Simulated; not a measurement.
Neutral flerovium inside a hard spherical wall (all orbitals vanish at R), configuration held at [Rn] 5f14 6d10 7s2 7p2 and not refilled when levels cross. All-electron calculation, scalar-relativistic Kohn-Sham, PBE, spin-polarised, spherical densities, finite nucleus; open shells are filled with parallel spins first (spin-orbit coupling, left out, can overturn this in heavy ions); Fermi nuclear charge, rms radius 6.1 fm (estimated from 0.836 A^(1/3) + 0.57 fm). Program: a radial shooting solver on a logarithmic mesh with Libxc functionals. Eigenvalues in eV for spin up, with the zero of energy where the potential of the charges vanishes at infinity; a dash marks a level that is unbound or too diffuse for the functional's potential to be trusted. A positive occupied level is held by the wall or, in an anion where self-interaction has pushed it up, behind a barrier. The pressure on the wall is -dE/dV.

R (bohr) = free: E (hartree) -49230.8270; kinetic (hartree) 66227.219; e(6p) -77.423; e(6d) -17.153; e(7s) -15.703; e(7p) -3.628; e(7d, empty) -; e(6f, empty) -; pressure (GPa) 0
R (bohr) = 12: E (hartree) -49230.8268; kinetic (hartree) 66227.220; e(6p) -77.402; e(6d) -17.133; e(7s) -15.685; e(7p) -3.613; e(7d, empty) 1.121; e(6f, empty) 3.014; pressure (GPa) 0.00287
R (bohr) = 8: E (hartree) -49230.8182; kinetic (hartree) 66227.275; e(6p) -76.993; e(6d) -16.736; e(7s) -15.331; e(7p) -3.250; e(7d, empty) 3.248; e(6f, empty) 6.494; pressure (GPa) 0.309
R (bohr) = 6: E (hartree) -49230.7641; kinetic (hartree) 66227.545; e(6p) -75.831; e(6d) -15.632; e(7s) -14.381; e(7p) -1.898; e(7d, empty) 7.494; e(6f, empty) 11.028; pressure (GPa) 4.20
R (bohr) = 4: E (hartree) -49230.1572; kinetic (hartree) 66230.546; e(6p) -70.340; e(6d) -10.647; e(7s) -9.527; e(7p) 6.808; e(7d, empty) 26.293; e(6f, empty) 23.744; pressure (GPa) 138
R (bohr) = 3.5: E (hartree) -49229.4074; kinetic (hartree) 66234.152; e(6p) -66.005; e(6d) -6.670; e(7s) -4.974; e(7p) 14.674; e(7d, empty) 40.372; e(6f, empty) 31.532; pressure (GPa) 431
R (bohr) = 3: E (hartree) -49227.5109; kinetic (hartree) 66242.816; e(6p) -58.080; e(6d) 1.034; e(7s) 4.904; e(7p) 30.966; e(7d, empty) 66.475; e(6f, empty) 45.082; pressure (GPa) 1550
R (bohr) = 2.5: E (hartree) -49222.1099; kinetic (hartree) 66265.866; e(6p) -42.975; e(6d) 17.476; e(7s) 28.889; e(7p) 68.306; e(7d, empty) 119.56; e(6f, empty) 71.670; pressure (GPa) 6750
R (bohr) = 1.5: E (hartree) -49126.9918; kinetic (hartree) 66615.920; e(6p) 91.720; e(6d) 191.73; e(7s) 331.16; e(7p) 461.49; e(7d, empty) 584.99; e(6f, empty) 310.35; pressure (GPa) 327000

Cost: 9 timed runs behind this needed 0.43 to 0.53 s of wall time each (median 0.46 s), on one thread (processor not recorded).
